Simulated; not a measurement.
Values are calculated unless marked as measured or tabulated.
Lu3+, 68 electrons, occupied as [Xe] 4f14 (the NIST ground configuration).

Level of theory: scalar-relativistic Kohn-Sham, r2SCAN, spin-polarised, spherical densities, finite nucleus; meta-GGA in the generalised Kohn-Sham scheme; Fermi nuclear charge, rms radius 5.37 fm (a radial shooting solver on a logarithmic mesh with Libxc functionals).

Energy parts (eV):
total: -396239.48
kinetic: 432869.76
electron-nucleus: -974578.01
Hartree: 153632.89
exchange-correlation: -8164.12

Orbitals (lengths in bohr, moments of r in powers of bohr; r(90%) holds 90 % of the orbital's charge):
orbital  occ.  eigenvalue (eV)      <r^2>  r(90%)
1s          2        -63339.38  0.0005123  0.0351
2s          2        -10828.49   0.007918   0.127
2p          6        -9526.936   0.006496   0.119
3s          2        -2483.589    0.05156   0.311
3p          6        -2091.073    0.05218   0.317
3d         10        -1619.173    0.04345   0.299
4s          2        -520.7223     0.2581   0.687
4p          6        -391.3881     0.2935   0.738
4d         10        -221.8317     0.3485   0.823
5s          2         -89.2935      1.536    1.69
5p          6         -58.9300      2.108    1.99
4f         14         -36.1435     0.6675    1.23

The highest occupied level is 4f at -36.143 eV. The density falls to 0.001 e/bohr^3 at r = 3.03 bohr. Summed over all electrons, <r^2> = 31.74 bohr^2, which gives a Langevin (diamagnetic) susceptibility term of -25.1 x 10^-6 cm^3/mol.

Cost: the calculation behind this took 0.23 s of wall time on one thread (processor not recorded).
